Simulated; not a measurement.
Species: the darmstadtium ion Ds+. Configuration: [Hg] 5f14 6p5 6d8 7s2 (not the ground configuration).

Calculated with a radial shooting solver on a logarithmic mesh with Libxc functionals: scalar-relativistic Kohn-Sham, r2SCAN, spin-polarised, spherical densities, finite nucleus; open shells are filled with parallel spins first (spin-orbit coupling, left out, can overturn this in heavy ions); meta-GGA in the generalised Kohn-Sham scheme; Fermi nuclear charge, rms radius 6.05 fm (estimated from 0.836 A^(1/3) + 0.57 fm).

Energy parts (eV):
| part | energy |
|---|---|
| total | -1215747.85 |
| kinetic | 1584184.72 |
| electron-nucleus | -3216481.05 |
| Hartree | 434458.77 |
| exchange-correlation | -17910.30 |

Orbitals (lengths in bohr, moments of r in powers of bohr; <r^-3> diverges for s and p1/2):
\begin{tabular}{lrrr}
orbital & occ. & eigenvalue (eV) & <r^-3> \\ \hline
1s up & 1 & -183117.6 & - \\
1s down & 1 & -183117.4 & - \\
2s up & 1 & -36995.50 & - \\
2s down & 1 & -36995.35 & - \\
2p up & 3 & -28160.35 & 106500 \\
2p down & 3 & -28160.17 & 106500 \\
3s up & 1 & -9889.148 & - \\
3s down & 1 & -9889.087 & - \\
3p up & 3 & -7520.214 & 27840 \\
3p down & 3 & -7520.149 & 27840 \\
3d up & 5 & -6020.674 & 2504 \\
3d down & 5 & -6020.555 & 2504 \\
4s up & 1 & -2809.401 & - \\
4s down & 1 & -2809.231 & - \\
4p up & 3 & -2040.845 & 8028 \\
4p down & 3 & -2040.712 & 8027 \\
4d up & 5 & -1467.434 & 679.6 \\
4d down & 5 & -1467.267 & 679.6 \\
4f up & 7 & -927.6318 & 158.8 \\
4f down & 7 & -927.4599 & 158.8 \\
5s up & 1 & -721.8702 & - \\
5s down & 1 & -721.3617 & - \\
5p up & 3 & -469.6120 & 2225 \\
5p down & 3 & -469.2252 & 2223 \\
5d up & 5 & -262.5164 & 166.0 \\
5d down & 5 & -262.1425 & 166.0 \\
6s up & 1 & -135.1293 & - \\
6s down & 1 & -133.2802 & - \\
5f up & 7 & -71.9121 & 27.33 \\
5f down & 7 & -71.2133 & 27.53 \\
6p up & 3 & -68.8507 & 424.2 \\
6p down & 2 & -66.1792 & 430.5 \\
6d up & 5 & -18.5250 & 18.41 \\
7s up & 1 & -18.2617 & - \\
7s down & 1 & -17.2210 & - \\
6d down & 3 & -16.3202 & 17.42 \\
\end{tabular}

The highest occupied level is 6d down at -16.320 eV. The spin density at the nucleus is -18.0 e/bohr^3 (1s -13.2, 2s -1.8, 3s 16.2, 4s 18.9, 5s 11.1, 6s -213.9, 7s 164.7). Spin moment in Bohr magnetons: 3. The electron density at the nucleus is 3.361e+07 e/bohr^3 (large components only). Summed over all electrons, <r^2> = 70.85 bohr^2, which gives a Langevin (diamagnetic) susceptibility term of -56.1 x 10^-6 cm^3/mol. The density falls to 0.001 e/bohr^3 at r = 4.12 bohr.

The run behind this took 0.45 s (wall time) on one thread (processor not recorded).
